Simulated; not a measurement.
Consider the formal exchange of groups at the Si–H bond: `BC(F)[SiH3]` + `BCC(F)Br` → `B[SiH2]C(B)F` + `CC(F)Br`.

Computed with an electronic-structure code on PBE0-D4/def2-TZVP structures; ΔE is electronic, products minus reactants. CCSD(T)/CBS is the MP2 limit (def2-TZVPP, def2-QZVPP) plus CCSD(T) − MP2 in def2-TZVPP, frozen cores. DFT in def2-TZVPP. B3LYP here is the variant with VWN-RPA as its local correlation; programs differ in this. For Br outer-core shells are correlated without core-valence functions, which leaves a few kJ/mol of doubt a bond. Scalar relativity is left out up to krypton. One conformer a species, not always the lowest. Close contacts that the SMILES don't draw, and that count in the energies: F···B 1.87 Å in `B[SiH2]C(B)F`.

```json
{"level": "PBE-D4", "ΔE (kJ/mol)": "2.0", "difference from CCSD(T)/CBS": "-17.9"}
{"level": "r2SCAN-D4", "ΔE (kJ/mol)": "10.6", "difference from CCSD(T)/CBS": "-9.3"}
{"level": "PBE0-D4", "ΔE (kJ/mol)": "12.5", "difference from CCSD(T)/CBS": "-7.4"}
{"level": "B3LYP-D4", "ΔE (kJ/mol)": "21.4", "difference from CCSD(T)/CBS": "1.5"}
{"level": "ωB97X-V", "ΔE (kJ/mol)": "20.4", "difference from CCSD(T)/CBS": "0.5"}
{"level": "ωB97M-V", "ΔE (kJ/mol)": "18.0", "difference from CCSD(T)/CBS": "-1.9"}
{"level": "B2PLYP", "ΔE (kJ/mol)": "23.1", "difference from CCSD(T)/CBS": "3.2"}
{"level": "PBE", "ΔE (kJ/mol)": "3.8", "difference from CCSD(T)/CBS": "-16.1"}
{"level": "r2SCAN", "ΔE (kJ/mol)": "10.9", "difference from CCSD(T)/CBS": "-9.0"}
{"level": "PBE0", "ΔE (kJ/mol)": "14.0", "difference from CCSD(T)/CBS": "-5.9"}
{"level": "B3LYP", "ΔE (kJ/mol)": "24.5", "difference from CCSD(T)/CBS": "4.6"}
{"level": "HF/def2-TZVPP", "ΔE (kJ/mol)": "60.9", "difference from CCSD(T)/CBS": "41.0"}
{"level": "MP2/def2-TZVPP", "ΔE (kJ/mol)": "21.2", "difference from CCSD(T)/CBS": "1.3"}
{"level": "SCS-MP2/def2-TZVPP", "ΔE (kJ/mol)": "27.4", "difference from CCSD(T)/CBS": "7.5"}
{"level": "CCSD/def2-TZVPP", "ΔE (kJ/mol)": "26.1", "difference from CCSD(T)/CBS": "6.2"}
{"level": "CCSD(T)/def2-TZVPP", "ΔE (kJ/mol)": "18.7", "difference from CCSD(T)/CBS": "-1.2"}
{"level": "HF/def2-QZVPP", "ΔE (kJ/mol)": "61.6", "difference from CCSD(T)/CBS": "41.7"}
{"level": "MP2/def2-QZVPP", "ΔE (kJ/mol)": "22.2", "difference from CCSD(T)/CBS": "2.3"}
{"level": "SCS-MP2/def2-QZVPP", "ΔE (kJ/mol)": "28.4", "difference from CCSD(T)/CBS": "8.5"}
{"level": "HF/CBS(def2)", "ΔE (kJ/mol)": "61.6", "difference from CCSD(T)/CBS": "41.7"}
{"level": "MP2/CBS(def2)", "ΔE (kJ/mol)": "22.5", "difference from CCSD(T)/CBS": "2.6"}
{"level": "CCSD/CBS(def2)", "ΔE (kJ/mol)": "27.3", "difference from CCSD(T)/CBS": "7.4"}
{"level": "CCSD(T)/CBS", "ΔE (kJ/mol)": "19.9", "difference from CCSD(T)/CBS": "0"}
```

Largest T1 diagnostic among the species: 0.014.

From PBE to PBE0 (25 % exact exchange), in def2-TZVPP and without D4, ΔE moves by +10.1 kJ/mol. The D4 term adds −3.0 kJ/mol with B3LYP and −1.5 kJ/mol with PBE0; it sums over pairs of atoms, weighted by their polarisabilities, and B3LYP, whose exchange is more repulsive, gets the larger term. In def2-TZVPP, CCSD(T) changes the Hartree–Fock value by −42.2 kJ/mol (the triples alone add −7.4 kJ/mol) and MP2 changes it by −39.7 kJ/mol.

CCSD(T)/CBS has its own doubt, a few kJ/mol and more with outer-core shells, so smaller differences from it don't rank the levels.

Wall times of runs on species here (8 to 12 atoms): PBE-D4/def2-TZVPP single point (4 runs), 2.3 to 3.2 s each on 2 to 4 threads; B3LYP-D4/def2-TZVPP single point (4 runs), 4.1 to 5.5 s each on 2 to 4 threads; wB97X-V/def2-TZVPP single point (4 runs), 7 to 9.5 s each on 2 to 4 threads; B97M-V/def2-TZVPP single point (2 runs), 12 to 13 s each on 2 threads; PBE0-D4/def2-TZVP relaxation (4 runs), 24 to 55 s each on 2 to 4 threads; CCSD(T)/def2-TZVPP single point (4 runs), 94 s to 3.4 min each on 2 to 4 threads. They ran on Arm Neoverse V1 or Arm Neoverse V2 (where recorded). Some hosts were shared, so the times are rough. The program was a development build.
